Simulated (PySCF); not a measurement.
A side-by-side comparison of computed properties.

First species: C2H11FN2Si2.
InChI=1S/C2H11FN2Si2/c1-4-2-6-5-7-3/h4-5H,2,6-7H2,1H3

Second species: C3H5NO4Si.
InChI=1S/C3H5NO4Si/c4-1-2-9(6,7)8-3-5/h3,6-7H,2H2

Levels: PBE0/def2-SVPD for HOMO energy, LUMO energy, HOMO–LUMO gap and static isotropic polarisability; TDDFT PBE0/def2-SVPD for lowest singlet excitation; TDA PBE0/def2-SVPD for lowest triplet excitation (Tamm–Dancoff). Geometries: GFN2-xTB. Each structure is a single optimised conformer of the isolated species, non-relativistic unless stated. Electronic properties by PySCF.

Dipoles, sizes and rotational constants follow the conformer. The torsions of the flexible species, by atom-mapped SMILES:
- `[CH3:1][NH:2][CH2:3][SiH2:4][NH:5][SiH2:6][F:7]`: C1–N2–C3–Si4 -69°, N2–C3–Si4–N5 -162°, C3–Si4–N5–Si6 -173°, Si4–N5–Si6–F7 -177°

The conformers of `N#CC[Si](O)(O)OC=O` aren't listed.

Values for the first species:

- HOMO energy: -6.58 eV
- LUMO energy: -0.15 eV
- HOMO–LUMO gap: 6.43 eV
- Lowest singlet excitation: 5.46 eV
- Lowest triplet excitation (Tamm–Dancoff): 5.29 eV
- Static isotropic polarisability: 91.9 au

Estimate the same properties for the second species, and the change in each.

| property | first | second | second less first |
| --- | --- | --- | --- |
| HOMO energy | -6.58 eV | -8.97 eV | -2.39 eV |
| LUMO energy | -0.15 eV | -0.75 eV | -0.60 eV |
| HOMO–LUMO gap | 6.43 eV | 8.22 eV | +1.79 eV |
| lowest singlet excitation | 5.46 eV | 5.88 eV | +0.42 eV |
| lowest triplet excitation (Tamm–Dancoff) | 5.29 eV | 5.30 eV | +0.01 eV |
| static isotropic polarisability | 91.9 au | 73.1 au | -18.8 au |

On the first: S1 lies 0.97 eV below the HOMO–LUMO gap; its leading configuration is HOMO→LUMO, weight 0.72. The vertical singlet–triplet gap S1 − T1 is 0.17 eV (TDDFT singlet less Tamm–Dancoff triplet; S1: HOMO→LUMO, weight 0.72; T1: HOMO→LUMO, weight 0.53, beside HOMO→LUMO+2, weight 0.32).

On the second: The principal polarisabilities are 60.8, 68.1 and 90.4 au; their mean is the isotropic value. The vertical singlet–triplet gap S1 − T1 is 0.58 eV (TDDFT singlet less Tamm–Dancoff triplet; S1: HOMO→LUMO, weight 0.87; T1: HOMO→LUMO, weight 0.86).

Of two timed runs behind this (TDDFT PBE0/def2-SVPD; inputs of 14 to 18 atoms), the shorter took 84 s of wall time and the longer 97 s, on one thread of Arm Neoverse N1. The hosts were shared with other jobs, which can slow a run.
